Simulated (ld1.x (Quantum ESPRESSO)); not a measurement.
# Logarithmic derivatives: lawrencium (Lr), PAW

* Element: lawrencium
* Generator: ld1.x (Quantum ESPRESSO) 7.5
* Type: PAW
* Functional: LDA (PZ)
* Relativity: scalar-relativistic
* Frozen core: [Xe] 4f14 5d10
* Valence charge: 25
* Reference configuration: 5f13 6s2 6p6 6d1 7s2 7p1
* Partial waves: 6s (bound): rcut 1.60, rcutus 2.15 bohr; 7s (bound): rcut 1.60, rcutus 2.15 bohr; 6p (bound): rcut 2.45, rcutus 2.75 bohr; 7p (bound): rcut 2.45, rcutus 2.75 bohr; 6d (bound): rcut 2.65, rcutus 3.45 bohr; 6d channel at 0.45 Ry: rcut 2.65, rcutus 3.45 bohr; 5f (bound): rcut 1.05, rcutus 1.30 bohr; 5f channel at -0.8 Ry: rcut 1.05, rcutus 1.30 bohr
* Local potential: all-electron potential smoothed inside 1.25 bohr (lloc = -1)
* Core correction: Bessel-smoothed model core, default radius (core density twice the valence density)
* Augmentation charge: GAUSS, radius 0.85 bohr

The phase is arctan(r·u′/u) with u = r·R(r), unwrapped; energies in Ry, scanned from -8 to 5 Ry. A pole is an energy at which the radial function vanishes at the test radius. The pseudo phase is shifted by a multiple of π to meet the all-electron one at the reference energy, and phase errors are pseudo minus all-electron; the curves can meet again beyond the range given. Levels narrower than the energy grid can be missing from the lists of poles.

| channel | radius (bohr) | reference energy (Ry) | poles, all-electron | poles, pseudo | unbroken range about the reference energy with phases within 0.05 rad | phase error 1 Ry above the reference energy (rad) |
| --- | --- | --- | --- | --- | --- | --- |
| s | 3.75 | -0.55 | 0.03, 4.22 | 0.03, 4.53 | below 1.5 | +0.002 |
| p | 3.75 | -0.16 | -2.60, 1.21 | -2.60, 2.63 | -2.6 to 0.0 | +0.172 |
| d | 3.75 | -0.32 | -0.10, 3.04 | -0.13, 0.92 | -0.4 to 0.6 | -0.094 |
| f | 3.75 | -1.45 | 1.97 | 1.97 | the whole range | +0.000 |

Note: ghost state, extra bound levels that the all-electron valence spectrum of the same l lacks: s at -187.6 eV (p, d not tested). A true bound ghost makes a file unfit for plane-wave use. Its overlap operator is not positive definite in a basis up to 400 Ry (lowest eigenvalue p -0.65, d -2.01), so the file is unfit for use: the generalised eigenproblem breaks down once the basis is large enough, and its test numbers describe a broken file.

Phases in the p channel:

| E (Ry) | all-electron | pseudo |
| --- | --- | --- |
| -8.00 | 1.474 | 1.474 |
| -7.76 | 1.472 | 1.472 |
| -7.52 | 1.470 | 1.470 |
| -7.28 | 1.468 | 1.469 |
| -7.04 | 1.467 | 1.467 |
| -6.80 | 1.465 | 1.465 |
| -6.56 | 1.463 | 1.463 |
| -6.32 | 1.460 | 1.460 |
| -6.08 | 1.458 | 1.458 |
| -5.84 | 1.456 | 1.456 |
| -5.60 | 1.453 | 1.453 |
| -5.36 | 1.450 | 1.450 |
| -5.12 | 1.447 | 1.447 |
| -4.88 | 1.443 | 1.444 |
| -4.64 | 1.440 | 1.440 |
| -4.40 | 1.435 | 1.436 |
| -4.16 | 1.431 | 1.431 |
| -3.92 | 1.426 | 1.426 |
| -3.68 | 1.420 | 1.421 |
| -3.44 | 1.413 | 1.414 |
| -3.20 | 1.405 | 1.406 |
| -2.96 | 1.393 | 1.395 |
| -2.72 | 1.354 | 1.356 |
| -2.48 | -1.736 | -1.734 |
| -2.24 | -1.761 | -1.757 |
| -2.00 | -1.778 | -1.774 |
| -1.76 | -1.798 | -1.791 |
| -1.52 | -1.822 | -1.813 |
| -1.28 | -1.853 | -1.841 |
| -1.04 | -1.899 | -1.882 |
| -0.80 | -1.970 | -1.946 |
| -0.56 | -2.098 | -2.070 |
| -0.32 | -2.387 | -2.369 |
| -0.08 | -3.170 | -3.157 |
| 0.16 | -4.061 | -3.931 |
| 0.40 | -4.408 | -4.235 |
| 0.64 | -4.557 | -4.379 |
| 0.88 | -4.640 | -4.469 |
| 1.12 | -4.695 | -4.532 |
| 1.36 | -4.738 | -4.579 |
| 1.60 | -4.776 | -4.616 |
| 1.84 | -4.813 | -4.645 |
| 2.08 | -4.854 | -4.669 |
| 2.32 | -4.905 | -4.689 |
| 2.56 | -4.978 | -4.707 |
| 2.80 | -5.103 | -4.723 |
| 3.04 | -5.380 | -4.738 |
| 3.28 | -6.162 | -4.753 |
| 3.52 | -7.102 | -4.767 |
| 3.76 | -7.453 | -4.781 |
| 4.00 | -7.598 | -4.796 |
| 4.24 | -7.676 | -4.812 |
| 4.48 | -7.725 | -4.830 |
| 4.72 | -7.759 | -4.852 |
| 4.96 | -7.785 | -4.878 |

Run time: the run behind this needed 5.8 s of wall time on one thread (processor not recorded).
